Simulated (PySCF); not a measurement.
ClGeH₃. Atoms are numbered in the order given.

```xyz
5

Ge     0.0000     0.0000     0.6785
Cl     0.0000     0.0000    -1.4764
H     -1.2680     0.7321     1.1289
H      1.2680     0.7321     1.1289
H      0.0000    -1.4641     1.1289
```

The structure is a stationary point at PBE0-D3(BJ)/def2-TZVP.

All values below come from PBE0/def2-TZVPD (PySCF).

Mulliken values depend strongly on the basis, most of all with diffuse functions as here. ESP charges are fitted to the potential on shells at 1.4 to 2.0 van der Waals radii. Atomic charges (e):

```csv
atom,meta-Löwdin,IAO,Mulliken,ESP fit
Ge1,[?],0.57,0.21,0.12
Cl2,[?],-0.33,-0.39,-0.18
H3,[?],-0.08,0.06,0.02
H4,[?],-0.08,0.06,0.02
H5,[?],-0.08,0.06,0.02
```

What belongs in the gaps? (The exact figures need the calculation; the answer reports its results.)


- Ge1, meta-Löwdin: 0.47
- Cl2, meta-Löwdin: -0.32
- H3, meta-Löwdin: -0.05
- H4, meta-Löwdin: -0.05
- H5, meta-Löwdin: -0.05
